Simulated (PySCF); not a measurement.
## Which setting was changed?

All runs: PySCF with density fitting, gas phase, non-relativistic, closed shells, each molecule at its own PBE0-D3(BJ)/def2-TZVP geometry. Shieldings use GIAOs. Starting from B97-2/pcSseg-2, one thing was changed at a time: the functional to PBE0, the functional to wB97X-D, the functional to KT3.

Changes against B97-2/pcSseg-2 in 4 molecules:

| molecule | changed to | mean 1H shielding (ppm) | HOMO energy (eV) |
| --- | --- | --- | --- |
| C=CC#CC#CC#N | PBE0 | -0.17 | -0.24 |
| C=CC#CC#CC#N | wB97X-D | -0.03 | -1.86 |
| C=CC#CC#CC#N | KT3 | +0.15 | +0.72 |
| Oc1ccccc1F | PBE0 | -0.16 | -0.25 |
| Oc1ccccc1F | wB97X-D | -0.07 | -1.99 |
| Oc1ccccc1F | KT3 | +0.20 | +0.82 |
| Oc1ccc(F)cc1 | PBE0 | -0.17 | -0.24 |
| Oc1ccc(F)cc1 | wB97X-D | -0.08 | -1.99 |
| Oc1ccc(F)cc1 | KT3 | +0.20 | +0.81 |
| Cl[SiH](Cl)Cl | PBE0 | -0.21 | -0.26 |
| Cl[SiH](Cl)Cl | wB97X-D | +0.07 | -2.13 |
| Cl[SiH](Cl)Cl | KT3 | -0.12 | +1.03 |

For `Oc1cccc(F)c1` the B97-2/pcSseg-2 run gave mean 1H shielding 25.30 ppm, HOMO energy -6.53 eV. The changed runs lost their labels:

```
run  mean 1H shielding (ppm)  HOMO energy (eV)
  A                    25.13             -6.78
  B                    25.22             -8.53
  C                    25.49             -5.73
```

Which run belongs to which change?

A: PBE0; B: wB97X-D; C: KT3.

```json
{"run": "A", "change of mean 1H shielding (ppm), here / mean of the others": "-0.17 / -0.18", "change of HOMO energy (eV), here / mean of the others": "-0.25 / -0.25", "next best match": "KT3"}
{"run": "B", "change of mean 1H shielding (ppm), here / mean of the others": "-0.08 / -0.03", "change of HOMO energy (eV), here / mean of the others": "-2.00 / -1.99", "next best match": "PBE0"}
{"run": "C", "change of mean 1H shielding (ppm), here / mean of the others": "+0.19 / +0.11", "change of HOMO energy (eV), here / mean of the others": "+0.80 / +0.85", "next best match": "PBE0"}
```

Each run is given to the change whose mean effect on the other molecules lies nearest, every quantity measured in units of its scatter between molecules.

Would one quantity have been enough? Give each run to the change with the nearest mean effect on that quantity alone.

mean 1H shielding: 3 of 3 runs rightly; HOMO energy: 3 of 3 runs rightly.

Only sets that this rule tells apart clearly are shown.

Wall-clock times with 5 to 13 atoms in the input: B97-2/pcSseg-2 NMR shielding (5 runs), 8.3 to 61 s each; PBE0/pcSseg-2 NMR shielding (5 runs), 9.8 to 64 s each; KT3/pcSseg-2 NMR shielding (5 runs), 10 to 87 s each; wB97X-D/pcSseg-2 NMR shielding (5 runs), 11 to 82 s each. They ran on one thread of various Arm Neoverse and Intel Xeon processors. The times give a sense of scale, and aren't a controlled comparison. The hosts were shared, so the times are rough.
